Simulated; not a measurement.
Species: Ra XXVIII. Configuration: [Kr] 4d10 4f14 5s1. Calculated with a radial shooting solver on a logarithmic mesh with Libxc functionals: scalar-relativistic Kohn-Sham, r2SCAN, spin-polarised, spherical densities, finite nucleus; open shells are filled with parallel spins first (spin-orbit coupling, left out, can overturn this in heavy ions); meta-GGA in the generalised Kohn-Sham scheme; Fermi nuclear charge, rms radius 5.7211 fm.

Normalised radial functions P(r) = r R(r), r in bohr:

| r | 4p up | 4d down | 5s up |
|---|---|---|---|
| 0.001429 | 0.0163 | 0.0001 | 0.1780 |
| 0.002114 | 0.0305 | 0.0003 | 0.2226 |
| 0.003129 | 0.0569 | 0.0010 | 0.2670 |
| 0.00463 | 0.1047 | 0.0027 | 0.2991 |
| 0.006908 | 0.1898 | 0.0077 | 0.2962 |
| 0.01022 | 0.3255 | 0.0213 | 0.2255 |
| 0.01513 | 0.5181 | 0.0563 | 0.0566 |
| 0.02239 | 0.7271 | 0.1406 | -0.2010 |
| 0.03314 | 0.8094 | 0.3205 | -0.4305 |
| 0.04904 | 0.5115 | 0.6333 | -0.3832 |
| 0.07316 | -0.3197 | 1.0049 | 0.1215 |
| 0.1083 | -1.1096 | 1.0497 | 0.6353 |
| 0.1602 | -0.6807 | 0.2667 | 0.2374 |
| 0.2371 | 1.0350 | -1.1396 | -0.7996 |
| 0.3509 | 1.9480 | -1.8439 | -0.4749 |
| 0.5236 | 1.1013 | -1.1746 | 1.1635 |
| 0.7748 | 0.2207 | -0.3073 | 1.3376 |
| 1.147 | 0.0114 | -0.0243 | 0.3705 |
| 1.697 | 0.0001 | -0.0003 | 0.0209 |

4p up: eigenvalue -1588.9 eV, 2 radial nodes at r = 0.0641, 0.190 bohr, <r> = 0.364 bohr, 90 % of the charge inside 0.525 bohr. 4d down: eigenvalue -1285.3 eV, 1 radial node at r = 0.174 bohr, <r> = 0.376 bohr, 90 % of the charge inside 0.554 bohr. 5s up: eigenvalue -867.35 eV, 4 radial nodes at r = 0.0166, 0.0679, 0.175, 0.396 bohr, <r> = 0.665 bohr, 90 % of the charge inside 0.926 bohr.

Time and hardware: the run behind this needed 0.26 s on one thread (processor not recorded).
